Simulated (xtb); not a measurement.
BBr2, charge +1, singlet, from a rough starting geometry (a state made from the parent by changing its charge); GFN2-xTB (xtb 6.7.1).

Input for xtb:
```
$ xtb mol.xyz --gfn 2 --chrg 1 --opt vtight --json

# file mol.xyz
3

Br    -1.76648764    -0.04298226     0.01502116
B      0.00317721    -0.04629174    -0.02221125
Br     1.73712893     0.02859078     0.00591249
```

**Question.** Write the output that xtb gives for this input, abridged.

**Answer.** 
```
   ID    Z sym.   atoms
    1   35 Br     1, 3
    2    5 B      2

           -------------------------------------------------
          |                Calculation Setup                |
           -------------------------------------------------

           -------------------------------------------------
          |                 G F N 2 - x T B                 |
           -------------------------------------------------

          ...................................................
          :                      SETUP                      :
          :.................................................:
          :  # basis functions                  24          :
          :  # atomic orbitals                  22          :
          :  # shells                            8          :
          :  # electrons                        16          :
          :  max. iterations                   250          :
          :  Hamiltonian                  GFN2-xTB          :
          :  restarted?                      false          :
          :  GBSA solvation                  false          :
          :  PC potential                    false          :
          :  electronic temp.          300.0000000     K    :
          :  accuracy                    1.0000000          :
          :  -> integral cutoff          0.2500000E+02      :
          :  -> integral neglect         0.1000000E-07      :
          :  -> SCF convergence          0.1000000E-05 Eh   :
          :  -> wf. convergence          0.1000000E-03 e    :
          :  Broyden damping             0.4000000          :
          :  net charge                          1          :
          :  unpaired electrons                  0          :
          ...................................................

 iter      E             dE          RMSdq      gap      omega  full diag
   1     -8.7992525 -0.879925E+01  0.117E+01    5.41       0.0  T
   2     -8.6314455  0.167807E+00  0.132E+01    3.00       1.0  T
   3     -8.9516337 -0.320188E+00  0.575E+00    4.64       1.0  T
   4     -8.9677351 -0.161013E-01  0.307E+00    4.23       1.0  T
   5     -8.9760978 -0.836278E-02  0.161E+00    4.53       1.0  T
   6     -8.9775717 -0.147382E-02  0.668E-01    4.41       1.0  T
   7     -8.9713154  0.625631E-02  0.181E+00    4.59       1.0  T
   8     -8.9778022 -0.648685E-02  0.167E-01    4.41       1.0  T
   9     -8.9777829  0.193320E-04  0.846E-02    4.40       1.0  T
  10     -8.9778055 -0.226762E-04  0.344E-02    4.42       1.7  T
  11     -8.9778051  0.415150E-06  0.196E-02    4.42       3.0  T
  12     -8.9778040  0.111625E-05  0.260E-02    4.42       2.2  T
  13     -8.9778052 -0.121035E-05  0.136E-02    4.42       4.3  T
  14     -8.9778057 -0.483692E-06  0.457E-03    4.42      12.6  T
  15     -8.9778058 -0.516590E-07  0.810E-04    4.42      71.3  T
  16     -8.9778058 -0.964544E-10  0.331E-04    4.42     174.6  T

   *** convergence criteria satisfied after 16 iterations ***

         :::::::::::::::::::::::::::::::::::::::::::::::::::::
         ::                     SUMMARY                     ::
         :::::::::::::::::::::::::::::::::::::::::::::::::::::
         :: total energy              -8.931718492068 Eh    ::
         :: gradient norm              0.027770104444 Eh/a0 ::
         :: HOMO-LUMO gap              4.416368104185 eV    ::
         ::.................................................::
         :: SCC energy                -8.977805794547 Eh    ::
         :: -> isotropic ES            0.154062359059 Eh    ::
         :: -> anisotropic ES          0.003171443282 Eh    ::
         :: -> anisotropic XC         -0.003478075079 Eh    ::
         :: -> dispersion             -0.001817798569 Eh    ::
         :: repulsion energy           0.046087302479 Eh    ::
         :: add. restraining           0.000000000000 Eh    ::
         :: total charge               1.000000000000 e     ::
         :::::::::::::::::::::::::::::::::::::::::::::::::::::

      -----------------------------------------------------------
     |                   =====================                   |
     |                        A N C O P T                        |
     |                   =====================                   |
     |               Approximate Normal Coordinate               |
     |                Rational Function Optimizer                |
      -----------------------------------------------------------
      -----------------------------------------------------------
     |                   =====================                   |
     |                        A N C O P T                        |
     |                   =====================                   |
     |               Approximate Normal Coordinate               |
     |                Rational Function Optimizer                |
      -----------------------------------------------------------

          ...................................................
          :                      SETUP                      :
          :.................................................:
          :   optimization level         verytight          :
          :   max. optcycles                   200          :
          :   ANC micro-cycles                  20          :
          :   degrees of freedom                 3          :
          :.................................................:
          :   RF solver                   davidson          :
          :   write xtbopt.log                true          :
          :   linear?                        false          :
          :   energy convergence         0.1000000E-06 Eh   :
          :   grad. convergence          0.2000000E-03 Eh/α :
          :   maxmium RF displ.          1.0000000          :
          :   Hlow (freq-cutoff)         0.1000000E-01      :
          :   Hmax (freq-cutoff)         5.0000000          :
          :   S6 in model hess.         20.0000000          :
[...]
 * total energy  :    -8.9317185 Eh     change       -0.4619949E-10 Eh
 * total energy  :    -8.9322500 Eh     change       -0.5314705E-03 Eh
 * total energy  :    -8.9323200 Eh     change       -0.7005567E-04 Eh
 * total energy  :    -8.9323331 Eh     change       -0.1310552E-04 Eh
 * total energy  :    -8.9323366 Eh     change       -0.3481569E-05 Eh
 * total energy  :    -8.9323366 Eh     change       -0.1677180E-07 Eh
   *** GEOMETRY OPTIMIZATION CONVERGED AFTER 6 ITERATIONS ***
[...]
          :  PC potential                    false          :
          :  electronic temp.          300.0000000     K    :
          :  accuracy                    1.0000000          :
          :  -> integral cutoff          0.2500000E+02      :
          :  -> integral neglect         0.1000000E-07      :
          :  -> SCF convergence          0.1000000E-05 Eh   :
          :  -> wf. convergence          0.1000000E-03 e    :
          :  Broyden damping             0.4000000          :
          :  net charge                          1          :
          :  unpaired electrons                  0          :
          ...................................................

 iter      E             dE          RMSdq      gap      omega  full diag
   1     -8.9823748 -0.898237E+01  0.921E-05    4.51       0.0  T
   2     -8.9823748 -0.139266E-11  0.790E-05    4.51     731.0  T
   3     -8.9823748  0.459188E-11  0.690E-05    4.51     836.3  T

   *** convergence criteria satisfied after 3 iterations ***

         :::::::::::::::::::::::::::::::::::::::::::::::::::::
         ::                     SUMMARY                     ::
         :::::::::::::::::::::::::::::::::::::::::::::::::::::
         :: total energy              -8.932336622154 Eh    ::
         :: gradient norm              0.000075575451 Eh/a0 ::
         :: HOMO-LUMO gap              4.512305400380 eV    ::
         ::.................................................::
         :: SCC energy                -8.982374827217 Eh    ::
         :: -> isotropic ES            0.154052132829 Eh    ::
         :: -> anisotropic ES          0.003450734368 Eh    ::
         :: -> anisotropic XC         -0.003716531677 Eh    ::
         :: -> dispersion             -0.001822063814 Eh    ::
         :: repulsion energy           0.050038205063 Eh    ::
         :: add. restraining           0.000000000000 Eh    ::
         :: total charge               1.000000000000 e     ::
         :::::::::::::::::::::::::::::::::::::::::::::::::::::

           -------------------------------------------------
          |                Property Printout                |
           -------------------------------------------------

    * Orbital Energies and Occupations

         #    Occupation            Energy/Eh            Energy/eV
      -------------------------------------------------------------
         1        2.0000           -1.0913137             -29.6962
         2        2.0000           -1.0841897             -29.5023
         3        2.0000           -0.8003293             -21.7781
         4        2.0000           -0.7667414             -20.8641
         5        2.0000           -0.7538455             -20.5132
         6        2.0000           -0.7538455             -20.5132
         7        2.0000           -0.7103332             -19.3292
         8        2.0000           -0.7103332             -19.3292 (HOMO)
         9                         -0.5445091             -14.8168 (LUMO)
        10                         -0.5445091             -14.8168
        11                         -0.3710800             -10.0976
        12                         -0.3280643              -8.9271
        13                         -0.2478997              -6.7457
        14                         -0.2478997              -6.7457
        15                         -0.2472652              -6.7284
        16                         -0.2472652              -6.7284
        17                         -0.2464960              -6.7075
        18                         -0.2464960              -6.7075
        19                         -0.0647350              -1.7615
       ...                                ...                  ...
        22                          1.4058486              38.2551
      -------------------------------------------------------------
                  HL-Gap            0.1658242 Eh            4.5123 eV
             Fermi-level           -0.6274212 Eh          -17.0730 eV

     #   Z          covCN         q      C6AA      α(0)
     1  35 Br       0.912     0.294   177.023    21.452
     2   5 B        1.703     0.412    32.699    12.050
     3  35 Br       0.912     0.294   177.025    21.452

 Mol. C6AA /au·bohr⁶  :       1039.729146
 Mol. C8AA /au·bohr⁸  :      61079.858811
 Mol. α(0) /au        :         54.954834

Wiberg/Mayer (AO) data.
largest (>0.10) Wiberg bond orders for each atom

 ---------------------------------------------------------------------------
     #   Z sym  total        # sym  WBO       # sym  WBO       # sym  WBO
 ---------------------------------------------------------------------------
     1  35 Br   1.899 --     2 B    1.738     3 Br   0.161
     2   5 B    3.476 --     1 Br   1.738     3 Br   1.738
     3  35 Br   1.899 --     2 B    1.738     1 Br   0.161
 ---------------------------------------------------------------------------

Topologies differ in total number of bonds
Writing topology from bond orders to xtbtopo.mol

molecular dipole:
                 x           y           z       tot (Debye)
 q only:       -0.017      -0.038      -0.001
   full:       -0.017      -0.038      -0.001       0.106
molecular quadrupole (traceless):
                xx          xy          yy          xz          yz          zz
 q only:        6.360       0.196      -3.177      -0.025      -0.000      -3.183
  q+dip:        1.508       0.047      -0.752      -0.006      -0.000      -0.755
   full:        0.383       0.013      -0.190      -0.001       0.000      -0.193

optimized geometry written to: xtbopt.xyz

           -------------------------------------------------
          | TOTAL ENERGY               -8.932336622154 Eh   |
          | GRADIENT NORM               0.000075575451 Eh/α |
          | HOMO-LUMO GAP               4.512305400380 eV   |
           -------------------------------------------------

normal termination of xtb
```
